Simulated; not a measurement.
Reaction (formal exchange of groups at the Sn–Al bond): `[BH2][SnH2][AlH][CH3]` + `CF` → `[BH2][SnH2][CH2]F` + `[CH3][AlH2]`

Gas-phase electronic energies from the program, PBE0-D4/def2-TZVP geometries. CCSD(T)/CBS adds triple-zeta CCSD(T) − MP2 to the extrapolated MP2 energy (def2 sets, frozen cores). This one scheme is used for every species. DFT in def2-TZVPP. def2 core potentials past Kr. For Sn outer-core shells are correlated without core-valence functions, which leaves a few kJ/mol of doubt a bond. One conformer a species, not always the lowest.

| level | ΔE (kJ/mol) |
| --- | --- |
| ωB97X-V | 84.6 |
| PBE | 99.3 |
| HF/def2-TZVPP | 87.4 |
| CCSD(T)/def2-TZVPP | 91.0 |

**Question.** What does CCSD(T)/CBS give? (Best estimate.)

**Answer.** The program gave: +93.5 kJ/mol. The listed levels differ from it by -8.9, 5.8, -6.1, -2.5 kJ/mol.

Largest T1 diagnostic among the species: 0.014.

In def2-TZVPP, CCSD(T) changes the Hartree–Fock value by +3.6 kJ/mol (the triples alone add +0.6 kJ/mol) and MP2 changes it by +5.7 kJ/mol.

CCSD(T)/CBS has its own doubt, a few kJ/mol and more with outer-core shells, so smaller differences from it don't rank the levels.

Wall-clock times of runs on species here (5 to 12 atoms): PBE0-D4/def2-TZVPP single point (4 runs), 0.55 to 2.3 s each; CCSD(T)/def2-TZVPP single point (4 runs), 1.5 s to 2.4 min each. They ran on 2 to 4 threads of Arm Neoverse V1 or Intel Xeon Platinum 8581C (where recorded). Some hosts were shared, and the program was a development build.
